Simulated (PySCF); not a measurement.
Isomers of C4H13NSi3.

All values: PBE0/pcSseg-1 (PySCF) at GFN2-xTB geometries, gas phase, one conformer each.

Question: Rank by the highest IAO charge on any atom, highest value first.
A. `[NH2:1][CH2:2][C:3]1=[CH:4][SiH2:5][C:6]1([SiH3:7])[SiH3:8]` with H–N1–C2–C3 63° and -55°, N1–C2–C3–C4 88°
B. `[CH2:1]=[C:2]([CH3:3])[Si@@H:4]1[NH:5][SiH2:6][CH2:7][SiH2:8]1` with C1–C2–Si4–N5 -131°, C2–Si4–N5–Si6 -113°, Si4–N5–Si6–C7 -17°, N5–Si6–C7–Si8 20°, Si6–C7–Si8–Si4 -16°
C. `[CH2:1]=[CH:2][C@@H:3]1[CH2:4][Si@H:5]1[N:6]([SiH3:7])[SiH3:8]` with C1–C2–C3–C4 24°, C4–Si5–N6–Si7 96°
D. `[SiH3:1]/[CH:2]=[CH:3]/[Si@H:4]1[CH2:5][CH2:6][SiH2:7][NH:8]1` with C2–C3–Si4–C5 -76°, C3–Si4–C5–C6 145°, Si4–C5–C6–Si7 -37°, C5–C6–Si7–N8 29°, C6–Si7–N8–Si4 -9°

Answer: D (+1.015 e), C (+0.916 e), B (+0.897 e), A (+0.747 e).

Question: Rank by HOMO–LUMO gap, highest first.
A. `[CH2:1]=[C:2]([CH3:3])[Si@@H:4]1[NH:5][SiH2:6][CH2:7][SiH2:8]1` with C1–C2–Si4–N5 -131°, C2–Si4–N5–Si6 -113°, Si4–N5–Si6–C7 -17°, N5–Si6–C7–Si8 20°, Si6–C7–Si8–Si4 -16°
B. `[CH2:1]=[CH:2][C@@H:3]1[CH2:4][Si@H:5]1[N:6]([SiH3:7])[SiH3:8]` with C1–C2–C3–C4 24°, C4–Si5–N6–Si7 96°
C. `[SiH3:1]/[CH:2]=[CH:3]/[Si@H:4]1[CH2:5][CH2:6][SiH2:7][NH:8]1` with C2–C3–Si4–C5 -76°, C3–Si4–C5–C6 145°, Si4–C5–C6–Si7 -37°, C5–C6–Si7–N8 29°, C6–Si7–N8–Si4 -9°

Answer: A (6.82 eV), C (6.21 eV), B (6.03 eV).

Question: Rank by the lowest IAO charge on any atom, lowest value first.
A. `[NH2:1][CH2:2][C:3]1=[CH:4][SiH2:5][C:6]1([SiH3:7])[SiH3:8]` with H–N1–C2–C3 63° and -55°, N1–C2–C3–C4 88°
B. `[CH2:1]=[CH:2][C@@H:3]1[CH2:4][Si@H:5]1[N:6]([SiH3:7])[SiH3:8]` with C1–C2–C3–C4 24°, C4–Si5–N6–Si7 96°
C. `[CH2:1]=[C:2]([CH3:3])[Si@@H:4]1[NH:5][SiH2:6][CH2:7][SiH2:8]1` with C1–C2–Si4–N5 -131°, C2–Si4–N5–Si6 -113°, Si4–N5–Si6–C7 -17°, N5–Si6–C7–Si8 20°, Si6–C7–Si8–Si4 -16°

Answer: B (-1.022 e), C (-0.931 e), A (-0.741 e).

All values together:

```tsv
SMILES	μ (D)	HOMO (eV)	LUMO (eV)	lowest IAO charge (e)	highest IAO charge (e)	lowest Hirshfeld charge (e)	highest Hirshfeld charge (e)
C=C[C@@H]1C[Si@H]1N([SiH3])[SiH3]	1.13	-6.23	-0.19	-1.022 (N)	+0.916 (Si)	-0.344 (N)	+0.364 (Si)
[SiH3]/C=C/[Si@H]1CC[SiH2]N1	0.15	-7.10	-0.89	-0.939 (N)	+1.015 (Si)	-0.329 (N)	+0.391 (Si)
C=C(C)[Si@@H]1N[SiH2]C[SiH2]1	0.42	-7.10	-0.29	-0.931 (N)	+0.897 (Si)	-0.328 (N)	+0.366 (Si)
NCC1=C[SiH2]C1([SiH3])[SiH3]	1.27	-6.82	-0.52	-0.741 (C)	+0.747 (Si)	-0.230 (N/C)	+0.340 (Si)
```

Conformers: `[CH2:1]=[CH:2][C@@H:3]1[CH2:4][Si@H:5]1[N:6]([SiH3:7])[SiH3:8]` with C1–C2–C3–C4 24°, C4–Si5–N6–Si7 96°; `[SiH3:1]/[CH:2]=[CH:3]/[Si@H:4]1[CH2:5][CH2:6][SiH2:7][NH:8]1` with C2–C3–Si4–C5 -76°, C3–Si4–C5–C6 145°, Si4–C5–C6–Si7 -37°, C5–C6–Si7–N8 29°, C6–Si7–N8–Si4 -9°; `[CH2:1]=[C:2]([CH3:3])[Si@@H:4]1[NH:5][SiH2:6][CH2:7][SiH2:8]1` with C1–C2–Si4–N5 -131°, C2–Si4–N5–Si6 -113°, Si4–N5–Si6–C7 -17°, N5–Si6–C7–Si8 20°, Si6–C7–Si8–Si4 -16°; `[NH2:1][CH2:2][C:3]1=[CH:4][SiH2:5][C:6]1([SiH3:7])[SiH3:8]` with H–N1–C2–C3 63° and -55°, N1–C2–C3–C4 88°.

Cost: 4 timed runs behind this (PBE0/pcSseg-1 NMR shielding; inputs of 21 atoms) took 48 s to 1.8 min of wall time each, on one thread of various Arm Neoverse processors (where recorded). Some hosts were shared with other jobs, which can slow a run.
